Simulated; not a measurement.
Species: O IV. Configuration: [He] 2s2 2p1.

Method: non-relativistic Kohn-Sham, PBE, spin-polarised, spherical densities, point nucleus; open shells are filled with parallel spins first; computed with a radial shooting solver on a logarithmic mesh with Libxc functionals.

Energy parts (eV):
| part | energy |
|---|---|
| total | -1936.201 |
| kinetic | 1932.973 |
| electron-nucleus | -4277.234 |
| Hartree | 589.988 |
| exchange-correlation | -181.929 |

Orbitals (lengths in bohr, moments of r in powers of bohr):
| orbital | occ. | eigenvalue (eV) | <r> | <r^2> |
|---|---|---|---|---|
| 1s up | 1 | -586.7355 | 0.1994 | 0.05369 |
| 1s down | 1 | -585.6265 | 0.1991 | 0.05349 |
| 2s up | 1 | -80.6636 | 0.9731 | 1.117 |
| 2s down | 1 | -77.7898 | 0.9844 | 1.144 |
| 2p up | 1 | -66.2683 | 0.9131 | 1.024 |
| 2p down | 0 | -63.2856 | 0.9281 | 1.062 |

The highest occupied level is 2p up at -66.268 eV. The density falls to 0.001 e/bohr^3 at r = 2.33 bohr. The electron density at the nucleus is 319.6 e/bohr^3. For comparison, the ionisation energy in NIST's Atomic Spectra Database is 77.414 eV (measured). In exact Kohn-Sham theory the highest level is minus the ionisation energy, but local and semilocal functionals leave it too shallow, through self-interaction and a potential that decays too fast; potentials with the right tail come closer. Virial ratio -V/T = 2.00167. The spin density at the nucleus is -0.0427 e/bohr^3 (1s -0.3552, 2s 0.3125), a Fermi contact field of -2.24 T.

Timing: the run behind this took 0.11 s on one thread (processor not recorded).
